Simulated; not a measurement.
# Nudged elastic band run: BH8NO2Si

Input:

```yaml
crystal:
  periodic: [false, false, false]
  atoms:
    - { symbol: B, position_ang: [0.67115, -0.651135, -0.599659] }
    - { symbol: H, position_ang: [0.569386, -1.208824, 0.458894] }
    - { symbol: "N", position_ang: [1.199103, -1.357143, -1.691236] }
    - { symbol: H, position_ang: [1.494559, -2.304144, -1.638049] }
    - { symbol: H, position_ang: [1.305642, -0.94185, -2.590186] }
    - { symbol: O, position_ang: [0.286892, 0.64027, -0.753346] }
    - { symbol: H, position_ang: [-0.049065, 1.027302, 0.04616] }
    - { symbol: O, position_ang: [-0.482932, 1.590534, 1.912038] }
    - { symbol: Si, position_ang: [0.116864, 2.929052, 2.688681] }
    - { symbol: H, position_ang: [1.41215, 2.628395, 3.327438] }
    - { symbol: H, position_ang: [0.282768, 3.962416, 1.660949] }
    - { symbol: H, position_ang: [-0.820066, 3.388483, 3.731927] }
    - { symbol: H, position_ang: [-0.659351, 0.812944, 2.424287] }
basis:
  gaussian: { orbitals: "6-31G*" }
hamiltonian:
  xc: hf
neb:
  order_check: false
  images: 5
  f_tol: 0.05
  max_iterations: 60
  final_atoms:
    - { symbol: B, position_ang: [0.1269188, 0.74683372, -0.27079167] }
    - { symbol: H, position_ang: [-0.75665945, -1.98564121, 2.60403245] }
    - { symbol: "N", position_ang: [1.40205325, 0.20088676, -0.56657851] }
    - { symbol: H, position_ang: [1.56504974, -0.47873243, -1.27406801] }
    - { symbol: H, position_ang: [2.21832009, 0.42738105, -0.04561832] }
    - { symbol: O, position_ang: [-0.99475629, 0.38918114, -0.9596007] }
    - { symbol: H, position_ang: [-0.84978257, -0.24646148, -1.64285875] }
    - { symbol: O, position_ang: [-0.04003953, 1.65907843, 0.72589306] }
    - { symbol: Si, position_ang: [0.75372036, 2.59795668, 1.79165006] }
    - { symbol: H, position_ang: [2.13232316, 2.10213815, 2.00270549] }
    - { symbol: H, position_ang: [0.83247298, 3.98349646, 1.29654397] }
    - { symbol: H, position_ang: [0.04439242, 2.58119851, 3.08029675] }
    - { symbol: H, position_ang: [-1.10691295, -1.46101579, 2.23629218] }
  initial_path:
    images:
      - { positions_ang: [[0.67115, -0.651135, -0.599659], [0.569386, -1.208824, 0.458894], [1.199103, -1.357143, -1.691236], [1.494559, -2.304144, -1.638049], [1.305642, -0.94185, -2.590186], [0.286892, 0.64027, -0.753346], [-0.049065, 1.027302, 0.04616], [-0.482932, 1.590534, 1.912038], [0.116864, 2.929052, 2.688681], [1.41215, 2.628395, 3.327438], [0.282768, 3.962416, 1.660949], [-0.820066, 3.388483, 3.731927], [-0.659351, 0.812944, 2.424287]] }
      - { positions_ang: [[0.47307528, -0.47623507, -0.35621356], [0.45262226, -0.78987711, 0.85731108], [1.24057443, -0.90723847, -1.38838767], [1.63294984, -1.82443892, -1.42327436], [1.400378, -0.31737975, -2.12555313], [-0.20449772, 0.2953721, -0.64666776], [-0.54238596, 0.25806624, 0.00103891], [-0.34368697, 1.57286688, 1.44084227], [0.27063133, 2.71327352, 2.41257937], [1.35162882, 2.17937132, 3.11828683], [0.70728842, 3.73671689, 1.59099678], [-0.7109109, 3.23434996, 3.35966293], [-0.40056683, 0.84145241, 2.1372763]] }
      - { positions_ang: [[0.27500056, -0.30133514, -0.11276812], [0.33585851, -0.37093022, 1.25572817], [1.28204586, -0.45733393, -1.08553934], [1.77134069, -1.34473385, -1.20849971], [1.495114, 0.30709051, -1.66092026], [-0.69588744, -0.0495258, -0.53998951], [-1.03570692, -0.51116953, -0.04408219], [-0.20444194, 1.55519975, 0.96964654], [0.42439866, 2.49749505, 2.13647774], [1.29110764, 1.73034764, 2.90913566], [1.13180884, 3.51101779, 1.52104456], [-0.6017558, 3.08021692, 2.98739886], [-0.14178266, 0.86996082, 1.85026559]] }
      - { positions_ang: [[0.07692585, -0.12643521, 0.13067732], [0.21909477, 0.04801666, 1.65414525], [1.32351728, -0.0074294, -0.782691], [1.90973153, -0.86502877, -0.99372507], [1.58985001, 0.93156076, -1.19628739], [-1.18727717, -0.3944237, -0.43331127], [-1.52902788, -1.28040529, -0.08920328], [-0.06519691, 1.53753263, 0.49845082], [0.57816599, 2.28171657, 1.8603761], [1.23058647, 1.28132396, 2.69998449], [1.55632925, 3.28531868, 1.45109234], [-0.49260071, 2.92608388, 2.61513479], [0.11700152, 0.89846923, 1.56325489]] }
      - { positions_ang: [[0.09359016, 0.16465443, -0.00314568], [-0.10615664, -0.62986929, 1.97077432], [1.34969594, 0.06200932, -0.71065351], [1.7948376, -0.73626332, -1.08717271], [1.79934003, 0.76350086, -0.81273103], [-1.12310354, -0.13322209, -0.60874108], [-1.30261278, -0.93575735, -0.60708844], [-0.05681112, 1.5780479, 0.5742649], [0.63668411, 2.38712994, 1.83746742], [1.53116536, 1.55492869, 2.46755816], [1.31504383, 3.51804461, 1.39957621], [-0.313603, 2.81112209, 2.77018878], [-0.29096997, 0.11197422, 1.78760065]] }
      - { positions_ang: [[0.11025448, 0.45574407, -0.13696867], [-0.43140804, -1.30775525, 2.28740338], [1.37587459, 0.13144804, -0.63861601], [1.67994367, -0.60749787, -1.18062036], [2.00883006, 0.59544096, -0.42917468], [-1.05892992, 0.12797953, -0.78417089], [-1.07619767, -0.59110942, -1.12497359], [-0.04842532, 1.61856316, 0.65007898], [0.69520223, 2.49254331, 1.81455874], [1.83174426, 1.82853342, 2.23513182], [1.07375841, 3.75077053, 1.34806009], [-0.13460529, 2.6961603, 2.92524277], [-0.69894146, -0.67452078, 2.01194642]] }
      - { positions_ang: [[0.1269188, 0.74683372, -0.27079167], [-0.75665945, -1.98564121, 2.60403245], [1.40205325, 0.20088676, -0.56657851], [1.56504974, -0.47873243, -1.27406801], [2.21832009, 0.42738105, -0.04561832], [-0.99475629, 0.38918114, -0.9596007], [-0.84978257, -0.24646148, -1.64285875], [-0.04003953, 1.65907843, 0.72589306], [0.75372036, 2.59795668, 1.79165006], [2.13232316, 2.10213815, 2.00270549], [0.83247298, 3.98349646, 1.29654397], [0.04439242, 2.58119851, 3.08029675], [-1.10691295, -1.46101579, 2.23629218]] }
```

Command:

```bash
$ dft run input.yaml --threads 1 --pin off --max-ram 2048MiB --backend cpu --events-out ev --progress --plain --runs-dir out
```

Output, in part (warnings, iteration lines):

```
NEB end point (image 0): max|allowed force component| = 2.217e-2 eV/Å (the criterion of neb.relax_end_points is 1.000e-2)
NEB end point (image 6): max|allowed force component| = 1.666e-2 eV/Å (the criterion of neb.relax_end_points is 1.000e-2)
NEB iter   1: max|band force component| = 2.940e1 eV/Å  barrier→ = 10.2264 eV  barrier← = 10.9831 eV  Δτ_max = 0.2000 Å  (234 SCF iters)
NEB iter   2: max|band force component| = 5.495e0 eV/Å  barrier→ = 5.0192 eV  barrier← = 5.7760 eV  Δτ_max = 0.2000 Å  (171 SCF iters)
NEB iter   3: max|band force component| = 3.155e0 eV/Å  barrier→ = 3.9618 eV  barrier← = 4.7186 eV  Δτ_max = 0.2000 Å  (155 SCF iters)
NEB iter   4: max|band force component| = 2.456e0 eV/Å  barrier→ = 3.1589 eV  barrier← = 3.9156 eV  Δτ_max = 0.2000 Å  (160 SCF iters)
NEB iter   5: max|band force component| = 1.923e0 eV/Å  barrier→ = 2.3289 eV  barrier← = 3.0856 eV  Δτ_max = 0.2000 Å  (153 SCF iters)
NEB iter   6: max|band force component| = 3.981e0 eV/Å  barrier→ = 1.6269 eV  barrier← = 2.3837 eV  Δτ_max = 0.1005 Å  (150 SCF iters)
NEB iter   7: max|band force component| = 9.675e-1 eV/Å  barrier→ = 1.1675 eV  barrier← = 1.9243 eV  Δτ_max = 0.1959 Å  (156 SCF iters)
NEB iter   8: max|band force component| = 8.445e-1 eV/Å  barrier→ = 0.8020 eV  barrier← = 1.5588 eV  Δτ_max = 0.1992 Å  (156 SCF iters)
NEB iter   9: max|band force component| = 5.656e-1 eV/Å  barrier→ = 0.6188 eV  barrier← = 1.3755 eV  Δτ_max = 0.2000 Å  (156 SCF iters)
NEB iter  10: max|band force component| = 8.121e-1 eV/Å  barrier→ = 0.5091 eV  barrier← = 1.2659 eV  Δτ_max = 0.1006 Å  (156 SCF iters)
NEB iter  11: max|band force component| = 9.109e-1 eV/Å  barrier→ = 0.4571 eV  barrier← = 1.2139 eV  Δτ_max = 0.0505 Å  (158 SCF iters)
NEB iter  12: max|band force component| = 8.022e-1 eV/Å  barrier→ = 0.4202 eV  barrier← = 1.1770 eV  Δτ_max = 0.0506 Å  (160 SCF iters)
NEB iter  13: max|band force component| = 4.602e-1 eV/Å  barrier→ = 0.3831 eV  barrier← = 1.1398 eV  CI = image 3  Δτ_max = 0.1007 Å  (161 SCF iters)
NEB iter  14: max|band force component| = 7.040e-1 eV/Å  barrier→ = 0.4825 eV  barrier← = 1.2392 eV  CI = image 3  Δτ_max = 0.0501 Å  (156 SCF iters)
NEB iter  15: max|band force component| = 8.603e-1 eV/Å  barrier→ = 0.5480 eV  barrier← = 1.3047 eV  CI = image 3  Δτ_max = 0.1000 Å  (160 SCF iters)
NEB iter  16: max|band force component| = 1.080e0 eV/Å  barrier→ = 0.6499 eV  barrier← = 1.4066 eV  CI = image 3  Δτ_max = 0.2000 Å  (157 SCF iters)
NEB iter  17: max|band force component| = 1.445e0 eV/Å  barrier→ = 0.8823 eV  barrier← = 1.6391 eV  CI = image 3  Δτ_max = 0.2000 Å  (155 SCF iters)
NEB iter  18: max|band force component| = 1.915e0 eV/Å  barrier→ = 1.1339 eV  barrier← = 1.8907 eV  CI = image 3  Δτ_max = 0.2000 Å  (157 SCF iters)
NEB iter  19: max|band force component| = 2.325e0 eV/Å  barrier→ = 1.2869 eV  barrier← = 2.0436 eV  CI = image 3  Δτ_max = 0.2000 Å  (158 SCF iters)
NEB iter  20: max|band force component| = 2.658e0 eV/Å  barrier→ = 1.3570 eV  barrier← = 2.1138 eV  CI = image 3  Δτ_max = 0.2000 Å  (159 SCF iters)
NEB iter  21: max|band force component| = 2.520e0 eV/Å  barrier→ = 1.3222 eV  barrier← = 2.0790 eV  CI = image 3  Δτ_max = 0.1988 Å  (157 SCF iters)
NEB iter  22: max|band force component| = 2.463e0 eV/Å  barrier→ = 1.2607 eV  barrier← = 2.0175 eV  CI = image 3  Δτ_max = 0.1988 Å  (157 SCF iters)
NEB iter  23: max|band force component| = 2.015e0 eV/Å  barrier→ = 1.1358 eV  barrier← = 1.8926 eV  CI = image 3  Δτ_max = 0.2000 Å  (154 SCF iters)
NEB iter  24: max|band force component| = 1.296e0 eV/Å  barrier→ = 0.9735 eV  barrier← = 1.7302 eV  CI = image 3  Δτ_max = 0.1962 Å  (155 SCF iters)
NEB iter  25: max|band force component| = 1.118e0 eV/Å  barrier→ = 0.8706 eV  barrier← = 1.6274 eV  CI = image 3  Δτ_max = 0.2000 Å  (157 SCF iters)
NEB iter  26: max|band force component| = 1.397e0 eV/Å  barrier→ = 0.6829 eV  barrier← = 1.4397 eV  CI = image 3  Δτ_max = 0.1004 Å  (146 SCF iters)
NEB iter  27: max|band force component| = 1.408e0 eV/Å  barrier→ = 0.6354 eV  barrier← = 1.3921 eV  CI = image 3  Δτ_max = 0.1003 Å  (150 SCF iters)
NEB iter  28: max|band force component| = 1.317e0 eV/Å  barrier→ = 0.5632 eV  barrier← = 1.3200 eV  CI = image 3  Δτ_max = 0.2000 Å  (149 SCF iters)
NEB iter  29: max|band force component| = 1.343e0 eV/Å  barrier→ = 0.5182 eV  barrier← = 1.2749 eV  CI = image 3  Δτ_max = 0.2000 Å  (145 SCF iters)
NEB iter  30: max|band force component| = 1.554e0 eV/Å  barrier→ = 0.5083 eV  barrier← = 1.2650 eV  CI = image 3  Δτ_max = 0.2000 Å  (155 SCF iters)
NEB iter  31: max|band force component| = 1.789e0 eV/Å  barrier→ = 0.5056 eV  barrier← = 1.2624 eV  CI = image 3  Δτ_max = 0.2000 Å  (152 SCF iters)
NEB iter  32: max|band force component| = 1.977e0 eV/Å  barrier→ = 0.5017 eV  barrier← = 1.2585 eV  CI = image 3  Δτ_max = 0.2000 Å  (155 SCF iters)
NEB iter  33: max|band force component| = 2.181e0 eV/Å  barrier→ = 0.5171 eV  barrier← = 1.2739 eV  CI = image 3  Δτ_max = 0.2000 Å  (155 SCF iters)
NEB iter  34: max|band force component| = 2.256e0 eV/Å  barrier→ = 0.5301 eV  barrier← = 1.2868 eV  CI = image 3  Δτ_max = 0.2000 Å  (154 SCF iters)
NEB iter  35: max|band force component| = 2.378e0 eV/Å  barrier→ = 0.5460 eV  barrier← = 1.3028 eV  CI = image 3  Δτ_max = 0.2000 Å  (153 SCF iters)
NEB iter  36: max|band force component| = 2.336e0 eV/Å  barrier→ = 0.5956 eV  barrier← = 1.3523 eV  CI = image 3  Δτ_max = 0.2000 Å  (155 SCF iters)
NEB iter  37: max|band force component| = 2.264e0 eV/Å  barrier→ = 0.6176 eV  barrier← = 1.3744 eV  CI = image 3  Δτ_max = 0.2000 Å  (155 SCF iters)
NEB iter  38: max|band force component| = 2.540e0 eV/Å  barrier→ = 0.6307 eV  barrier← = 1.3874 eV  CI = image 4  Δτ_max = 0.2000 Å  (155 SCF iters)
NEB iter  39: max|band force component| = 1.914e0 eV/Å  barrier→ = 0.5053 eV  barrier← = 1.2620 eV  CI = image 4  Δτ_max = 0.2000 Å  (155 SCF iters)
NEB iter  40: max|band force component| = 1.358e0 eV/Å  barrier→ = 0.5279 eV  barrier← = 1.2846 eV  CI = image 3  Δτ_max = 0.1992 Å  (156 SCF iters)
NEB iter  41: max|band force component| = 5.497e-1 eV/Å  barrier→ = 0.3763 eV  barrier← = 1.1330 eV  CI = image 3  Δτ_max = 0.2000 Å  (158 SCF iters)
NEB iter  42: max|band force component| = 4.913e-1 eV/Å  barrier→ = 0.3378 eV  barrier← = 1.0945 eV  CI = image 3  Δτ_max = 0.2000 Å  (156 SCF iters)
NEB iter  43: max|band force component| = 5.470e-1 eV/Å  barrier→ = 0.3401 eV  barrier← = 1.0969 eV  CI = image 3  Δτ_max = 0.2000 Å  (155 SCF iters)
NEB iter  44: max|band force component| = 5.885e-1 eV/Å  barrier→ = 0.3442 eV  barrier← = 1.1009 eV  CI = image 3  Δτ_max = 0.2000 Å  (153 SCF iters)
NEB iter  45: max|band force component| = 7.222e-1 eV/Å  barrier→ = 0.3639 eV  barrier← = 1.1207 eV  CI = image 3  Δτ_max = 0.1989 Å  (153 SCF iters)
NEB iter  46: max|band force component| = 7.625e-1 eV/Å  barrier→ = 0.3883 eV  barrier← = 1.1451 eV  CI = image 3  Δτ_max = 0.1991 Å  (155 SCF iters)
NEB iter  47: max|band force component| = 9.340e-1 eV/Å  barrier→ = 0.3729 eV  barrier← = 1.1296 eV  CI = image 3  Δτ_max = 0.1002 Å  (156 SCF iters)
NEB iter  48: max|band force component| = 9.416e-1 eV/Å  barrier→ = 0.3764 eV  barrier← = 1.1331 eV  CI = image 3  Δτ_max = 0.1980 Å  (157 SCF iters)
NEB iter  49: max|band force component| = 2.380e0 eV/Å  barrier→ = 0.3966 eV  barrier← = 1.1534 eV  CI = image 4  Δτ_max = 0.1989 Å  (156 SCF iters)
NEB iter  50: max|band force component| = 7.848e-1 eV/Å  barrier→ = 0.4577 eV  barrier← = 1.2145 eV  CI = image 3  Δτ_max = 0.2000 Å  (156 SCF iters)
NEB iter  51: max|band force component| = 5.121e-1 eV/Å  barrier→ = 0.3860 eV  barrier← = 1.1428 eV  CI = image 3  Δτ_max = 0.1977 Å  (154 SCF iters)
NEB iter  52: max|band force component| = 5.862e-1 eV/Å  barrier→ = 0.3804 eV  barrier← = 1.1371 eV  CI = image 3  Δτ_max = 0.2000 Å  (156 SCF iters)
NEB iter  53: max|band force component| = 2.093e0 eV/Å  barrier→ = 0.5193 eV  barrier← = 1.2761 eV  CI = image 4  Δτ_max = 0.2000 Å  (155 SCF iters)
NEB iter  54: max|band force component| = 7.447e-1 eV/Å  barrier→ = 0.4939 eV  barrier← = 1.2507 eV  CI = image 3  Δτ_max = 0.2000 Å  (154 SCF iters)
NEB iter  55: max|band force component| = 6.438e-1 eV/Å  barrier→ = 0.4482 eV  barrier← = 1.2050 eV  CI = image 3  Δτ_max = 0.2000 Å  (155 SCF iters)
NEB iter  56: max|band force component| = 7.006e-1 eV/Å  barrier→ = 0.4063 eV  barrier← = 1.1630 eV  CI = image 3  Δτ_max = 0.2000 Å  (155 SCF iters)
NEB iter  57: max|band force component| = 7.586e-1 eV/Å  barrier→ = 0.3848 eV  barrier← = 1.1416 eV  CI = image 3  Δτ_max = 0.2000 Å  (154 SCF iters)
NEB iter  58: max|band force component| = 7.695e-1 eV/Å  barrier→ = 0.3830 eV  barrier← = 1.1397 eV  CI = image 3  Δτ_max = 0.2000 Å  (158 SCF iters)
NEB iter  59: max|band force component| = 8.002e-1 eV/Å  barrier→ = 0.3584 eV  barrier← = 1.1151 eV  CI = image 3  Δτ_max = 0.2000 Å  (156 SCF iters)
NEB iter  60: max|band force component| = 7.494e-1 eV/Å  barrier→ = 0.3360 eV  barrier← = 1.0927 eV  CI = image 3  Δτ_max = 0.2000 Å  (155 SCF iters)
Error: NEB band did not converge after 60 iterations: max|band force component| = 7.49e-1 eV/Å (threshold 5.0e-2); raise `neb.max_iterations` in a new run, which can start from the last band evaluated (`neb.initial_path`, with `crystal.atoms` and `neb.final_atoms` set to its first and last images), …
```

It did not converge within its limit. The band didn't meet its force threshold, so its energies are provisional: the largest band force was still 0.75 eV/Å, and over the last iterations the top moved between 0.34 and 0.38 eV. Neighbouring images lie up to 4.3 Å apart, so the band is torn or far too coarse. Inner images lie below an end point, which means an intermediate or an end that isn't the lowest structure nearby. The orbitals stay closed-shell, which can raise the energy where a bond breaks towards radicals; this wasn't checked here.

Final band (atoms are numbered from 1 in the order of the input):

| image | path coordinate (Å) | energy (kcal/mol) | B1–H2 (Å) | O8–H13 (Å) | B1–O8 (Å) |
| --- | --- | --- | --- | --- | --- |
| 0 | 0.00 | 0.0 | 1.20 | 0.95 | 3.56 |
| 1 | 3.53 | 1.0 | 1.20 | 0.95 | 3.46 |
| 2 | 7.06 | 4.3 | 1.19 | 0.95 | 3.23 |
| 3 | 10.58 | 7.7 | 1.18 | 0.94 | 3.67 |
| 4 | 14.86 | -3.0 | 2.49 | 2.19 | 1.40 |
| 5 | 19.17 | -19.6 | 3.83 | 2.75 | 1.36 |
| 6 | 23.47 | -17.5 | 4.06 | 3.63 | 1.36 |

Time of the run: 16 min on 1 thread of AMD EPYC 7R43 64-Core Processor (Zen 3) (shared host), peak memory 0.21 GiB.
